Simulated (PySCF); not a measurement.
C5H9NO2.
Geometry (PBE0-D3(BJ)/def2-SVP, Å), atoms numbered from 1 in this order:
```xyz
17
C5H9NO2 angstrom
O      1.585    1.191   -1.342
N      1.956    0.606   -0.350
O      3.100    0.310   -0.099
C      0.912    0.137    0.634
C      0.295   -1.161    0.082
C     -0.973   -0.702   -0.630
C     -1.506    0.377    0.309
C     -0.249    1.135    0.760
H      1.482   -0.024    1.555
H      0.038   -1.801    0.941
H      1.002   -1.727   -0.542
H     -0.712   -0.260   -1.605
H     -1.684   -1.522   -0.809
H     -2.249    1.037   -0.162
H     -1.997   -0.097    1.176
H     -0.327    1.529    1.782
H     -0.054    1.982    0.088
```

The calculation used PBE0-D3(BJ)/def2-SVP geometry optimisation, gas phase (PySCF).

Take the most abundant isotopes and a rigid rotor. The values belong to one conformer with, in the numbering `[O:1]=[N+:2]([O-:3])[CH:4]1[CH2:5][CH2:6][CH2:7][CH2:8]1`, O1–N2–C4–C5 79°, N2–C4–C5–C6 -96°, C4–C5–C6–C7 -40°, C5–C6–C7–C8 40°, C6–C7–C8–C4 -26°.

Problem. Give the principal moments of inertia and the rotational constants in cm⁻¹.

Solution. Ia = 124.57, Ib = 324.16, Ic = 341.25 u·Å²; 505379 MHz·u·Å²/I gives 4057, 1559 and 1481 MHz, that is A = 0.13533, B = 0.05200, C = 0.04940 cm⁻¹.

Problem. Classify the top.

Solution. A near-prolate asymmetric top: κ = (2 × 1559 − 4057 − 1481)/(4057 − 1481) = -0.94.

Problem. What does the inertial defect say?

Solution. Not planar: Δ = Ic − Ia − Ib = -107.47 u·Å². For a rigid frame Δ = −2 Σ m c², so Σ m c² = 53.74 u·Å² lies off the ab plane: 12.15 from hydrogen and 41.59 from heavier atoms. The atom farthest from that plane is 1.76 Å away.

Problem. List the rotational levels J(Ka,Kc) to J = 2 (MHz).

Solution. Above 0(0,0):
J = 1: 1(0,1) 3040, 1(1,1) 5538, 1(1,0) 5616
J = 2: 2(0,2) 9118, 2(1,2) 11540, 2(1,1) 11774, 2(2,1) 19269, 2(2,0) 19270
Those of J = 1 are B + C, A + C and A + B.

Problem. Which types of transition are allowed, and where do some lines up to J = 5 fall?

Solution. The dipole components are |μa| = 3.34 D, |μb| = 0.52 D, |μc| = 1.52 D. Intensities carry the squares of the components, which stand as 1.00 : 0.02 : 0.21 (a : b : c). Some lines, for components of 0.1 D or more:

```
type  branch         J(Ka,Kc)    MHz  lower level (cm⁻¹)
   b       Q  4(1,3) ← 4(0,4)   2950               1.013
   b       Q  5(1,4) ← 5(0,5)   3173               1.519
   c       Q  3(2,2) ← 3(1,2)   7378               0.701
   b       Q  3(2,2) ← 3(1,3)   7847               0.685
   b       R  5(1,4) ← 4(2,3)   8162               1.352
   a       R  3(2,2) ← 2(2,1)   9120               0.643
   a       R  3(1,2) ← 2(1,1)   9236               0.393
   b       R  4(0,4) ← 3(1,3)   9831               0.685
   a       R  4(3,2) ← 3(3,1)  12163               1.370
   b       Q  5(3,2) ← 5(2,3)  12640               1.861
   c       Q  4(3,2) ← 4(2,2)  12665               1.353
   b       Q  3(3,0) ← 3(2,1)  12678               0.947
   c       R  4(1,3) ← 3(0,3)  15092               0.608
   a       R  5(4,2) ← 4(4,1)  15204               2.368
   c       R  3(3,1) ← 2(2,1)  21807               0.643
   c       Q  5(5,1) ← 5(4,1)  22831               2.875
   b       R  5(3,3) ← 4(2,2)  27871               1.353
   c       R  4(4,1) ← 3(3,1)  29920               1.370
   b       R  5(4,1) ← 4(3,2)  32961               1.776
   b       R  5(5,0) ← 4(4,1)  38035               2.368
```

Problem. Estimate the classical rotational partition function at 10 K, 100 K and 500 K.

Solution. Point group C1, symmetry number σ = 1; q = (√π/σ)·√((kT/h)³/(ABC)), k/h = 20836.6 MHz/K: 1740 at 10 K, 55100 at 100 K, 616000 at 500 K.

No frequency check. No vibrational averaging or centrifugal distortion is included, and the geometry carries the error of its method. Quadrupole hyperfine structure (14N) is left out.

On an Intel Xeon Platinum 8488C with one thread, shared host with 96 logical CPUs at a one-minute load of 41, this took 62 s wall and 0.73 GiB of memory at its peak. This is the geometry optimisation.
